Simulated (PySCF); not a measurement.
Compound: C₆H₇BrNPS.
Atom-mapped SMILES: `[CH3:1][S:2][c:3]1[c:4]([Br:5])[n:6][cH:7][p:8][c:9]1[CH3:10]` (hydrogens: H11, H12, H13 on C1; H14 on C7; H15, H16, H17 on C10)

Geometry (PBE0-D3(BJ)/def2-SVP, Å), atoms numbered from 1 in this order:
```
atom  x, y, z in Å
C1    -2.634    0.111    0.092
S2    -1.317    0.817    1.116
C3     0.091   -0.099    0.520
C4     0.297   -1.449    0.893
Br5   -0.961   -2.301    2.035
N6     1.296   -2.218    0.536
C7     2.278   -1.784   -0.240
P8     2.480   -0.197   -0.921
C9     1.029    0.563   -0.288
C10    0.827    2.001   -0.674
H11   -2.759   -0.962    0.293
H12   -2.440    0.283   -0.976
H13   -3.554    0.639    0.380
H14    3.055   -2.529   -0.463
H15   -0.148    2.141   -1.165
H16    0.822    2.651    0.215
H17    1.623    2.344   -1.352
```

Level: PBE0/pcSseg-1 in PySCF, non-relativistic, on one gas-phase PBE0-D3(BJ)/def2-SVP geometry that isn't relaxed in the solvent. The solvent is an IEF-PCM continuum (cavity from Bondi-type radii × 1.2). Specific hydrogen bonds and non-electrostatic terms are outside this model. Spin–orbit coupling is left out although an atom past zinc is present.

Gas phase at PBE0/pcSseg-1: HOMO -6.72 eV, LUMO -2.13 eV, dipole 2.61 D.

What does the continuum do to the energy, the frontier levels and the dipole at PBE0/pcSseg-1 in benzene and chloroform?

| solvent | ε | E(solvent) − E(gas) (kJ/mol) | polarisation term (kJ/mol) | distortion of the solute (kJ/mol) | HOMO (eV) | LUMO (eV) | dipole (D) |
| --- | --- | --- | --- | --- | --- | --- | --- |
| benzene | 2.271 | -9.53 | -10.21 | 0.68 | -6.70 | -2.10 | 3.06 |
| chloroform | 4.711 | -15.46 | -17.32 | 1.86 | -6.70 | -2.09 | 3.36 |

The first energy column is the sum of the next two and covers electrostatics alone. From benzene to chloroform the lowering changes by a factor 1.62, Onsager's factor (ε − 1)/(2ε + 1) by 1.55 and ε itself by 2.1.

Which radius a makes the point-dipole formula ΔE = −[(ε − 1)/(2ε + 1)]·μ²/a³ give the value in chloroform, with the gas-phase dipole?

μ = 1.028 au and |ΔE| = 0.00589 Eh give a = 2.12 Å; the farthest nucleus lies 3.99 Å from the centroid of the nuclei, so such a sphere wouldn't even hold the nuclei. The formula assumes a rigid point dipole at the centre of a sphere.

Give the dipole vector in the frame of the coordinates (D, pointing from negative to positive charge), gas and chloroform.

Gas (-0.88, 1.70, -1.78), solvent (-0.97, 2.22, -2.33). Its length changes by +29 % and its direction by 3°.

Which Hirshfeld charges (PBE0/pcSseg-1) respond most in benzene (means over atoms taken as equivalent)?

| atoms | environment | gas (e) | solvent (e) | change |
| --- | --- | --- | --- | --- |
| N6 | pyridine-type nitrogen | -0.154 | -0.164 | -0.010 |
| Br5 | aryl bromine | +0.004 | -0.004 | -0.008 |
| S2 | sulfide sulfur | +0.030 | +0.023 | -0.007 |
| H14 | aromatic hydrogen | +0.051 | +0.054 | +0.003 |
| C9 | substituted aromatic carbon | -0.031 | -0.028 | +0.003 |
| H11/H12/H13 | methyl hydrogen | +0.042 | +0.045 | +0.003 |
| H15/H16/H17 | methyl hydrogen | +0.045 | +0.047 | +0.002 |
| C4 | aromatic C–Br carbon | +0.060 | +0.058 | -0.002 |
| C1 | S-methyl carbon | -0.121 | -0.119 | +0.002 |
| P8 | phosphorus bonded to 2 C | +0.090 | +0.091 | +0.001 |
| C10 | benzylic-type carbon | -0.125 | -0.124 | +0.001 |
| C3 | substituted aromatic carbon | -0.031 | -0.030 | +0.001 |

Cost: 3 timed runs behind this (PBE0/pcSseg-1 NMR shielding; inputs of 17 atoms) took 95 s to 1.9 min of wall time each, on one thread of Arm Neoverse N1. The hosts were shared with other jobs, which can slow a run.
